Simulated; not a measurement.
Gas-phase electronic energies from the program, PBE0-D4/def2-TZVP geometries. CBS: MP2 limit from def2 TZ/QZ plus the TZ coupled-cluster correction, frozen cores. This one scheme is used for every species. Each species was taken in one conformer, which may not be the lowest.

`[SiH3][O][Al]([SH])[Cl]` + `CB(S)S` → `[SH][Al]([SH])[Cl]` + `CB(S)O[SiH3]`  (redistribution)

```tsv
species	CCSD(T)/CBS(def2) energy (Eh)
`[SiH3][O][Al]([SH])[Cl]`	-1466.44853
`CB(S)S`	-861.47802
`[SH][Al]([SH])[Cl]`	-1498.71313
`CB(S)O[SiH3]`	-829.21379
```

Question: Work out ΔE.

Answer: ΔE = (-1498.71313) + (-829.21379) − (-1466.44853) − (-861.47802) = -0.00037 Eh = -1.0 kJ/mol.

Largest T1 diagnostic among the species: 0.013.

Wall-clock times of runs on species here: PBE0-D4/def2-TZVP vibrational analysis (3 runs), 50 s to 3.1 min each. They ran on 2 to 4 threads of AMD EPYC 9R45 or Arm Neoverse V1 (where recorded). Some shared hosts; development build.
